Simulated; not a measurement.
Results of a calculation; reference values are marked as such.
All-electron atom: Db III in [Rn] 5f14 6d2 7s1. Code: a radial shooting solver on a logarithmic mesh with Libxc functionals. Model: scalar-relativistic Kohn-Sham, PBE, spin-polarised, spherical densities, point nucleus; open shells are filled with parallel spins first (spin-orbit coupling, left out, can overturn this in heavy ions).

Unscreened Slater integrals over Kohn-Sham orbitals (eV). They are taken over the spin-up orbitals.

F0(6d,6d): 11.392
F2(6d,6d): 6.0464
F4(6d,6d): 4.0153
F0(6d,7s): 9.8452
G2(6d,7s): 3.8774
F0(6d,5f): 14.298
F2(6d,5f): 4.1287
F4(6d,5f): 2.0525
G1(6d,5f): 1.7797
G3(6d,5f): 1.4392
G5(6d,5f): 1.1142
F0(6d,6p): 13.352
F2(6d,6p): 6.2838
G1(6d,6p): 6.8377
G3(6d,6p): 4.2769
F0(7s,7s): 8.9840
F0(7s,5f): 11.363
G3(7s,5f): 0.58648
F0(7s,6p): 10.824
G1(7s,6p): 1.3319
F0(5f,5f): 27.452
F2(5f,5f): 13.742
F4(5f,5f): 9.0416
F6(5f,5f): 6.6690
F0(5f,6p): 20.182
F2(5f,6p): 8.3784
G2(5f,6p): 4.7686
G4(5f,6p): 3.6239
F0(6p,6p): 17.377
F2(6p,6p): 9.5073

Derived for the open shells (J is the average intra-shell exchange parameter used in DFT+U). 6d: Racah B = F2/49 - 5 F4/441 = 0.07787 eV, C = 35 F4/441 = 0.3187 eV, C/B = 4.09, F4/F2 = 0.664, J = (F2 + F4)/14 = 0.7187 eV.

Run time: the calculation behind this took 0.55 s of wall time on one thread (processor not recorded).
